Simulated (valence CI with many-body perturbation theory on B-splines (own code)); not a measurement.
## Missing levels of Sg93+

Method: relativistic CI+MBPT: three valence electrons over a frozen Dirac-Fock core [Ne], radial functions for each j: 11 s, 11 p, 10 d, 8 f, 5 g, 2 h, with the one-electron correlation potential Σ1 (screened to all orders), the two-electron term Σ2, the three-electron term Σ3, Breit, model QED; selected single and double excitations, second order for the rest, scaled by the run's own slope (own B-spline code, finite nucleus).

The last digits are not significant, and no measured levels were compared; by estimate large intervals hold to a few tenths of a per cent, small ones and those within an open d or f shell to about a per cent.

```csv
Level,E (× 10³ cm⁻¹)
(3s^2 3p1/2) J=1/2,0.00
(3s 3p1/2^2) J=1/2,2488.5
(3s^2 3p3/2) J=3/2,?
(3s 3p1/2 3p3/2) J=3/2 [a],19972
(3s 3p1/2 3p3/2) J=5/2,20216
(3s 3p1/2 3p3/2) J=3/2 [b],20390
(3s 3p1/2 3p3/2) J=1/2,?
(3s^2 3d3/2) J=3/2,?
(3s 3p1/2 3d3/2) J=3/2 [a],?
(3s 3p1/2 3d3/2) J=5/2,22893
(3p1/2^2 3p3/2) J=3/2,22930
(3s 3p1/2 3d3/2) J=1/2,23279
(3s 3p1/2 3d3/2) J=3/2 [b],23478
(3s^2 3d5/2) J=5/2,24239
(3p1/2^2 3d3/2) J=3/2,25615
(3s 3p1/2 3d5/2) J=5/2 [a],?
(3s 3p1/2 3d5/2) J=7/2,26549
(3s 3p1/2 3d5/2) J=5/2 [b],26684
(3s 3p1/2 3d5/2) J=3/2,26717
(3p1/2^2 3d5/2) J=5/2,?
```

Levels are named by their leading jj configuration (3d3/2^4 stands for four electrons in 3d with j = 3/2), which in mixed levels can hold well under half, so a name can repeat and another be missing. Letters in brackets count levels of one name in rising energy.

Question: The levels stand in rising order. What does the calculation give for the missing energies?

Answer: (3s^2 3p3/2) J=3/2 17916; (3s 3p1/2 3p3/2) J=1/2 20605; (3s^2 3d3/2) J=3/2 21012; (3s 3p1/2 3d3/2) J=3/2 [a] 22630; (3s 3p1/2 3d5/2) J=5/2 [a] 26342; (3p1/2^2 3d5/2) J=5/2 29287.

Cost: the calculation behind this took 55 s of wall time on one thread of Intel Xeon 6975P-C (Granite Rapids). The host was shared, so the time is rough.
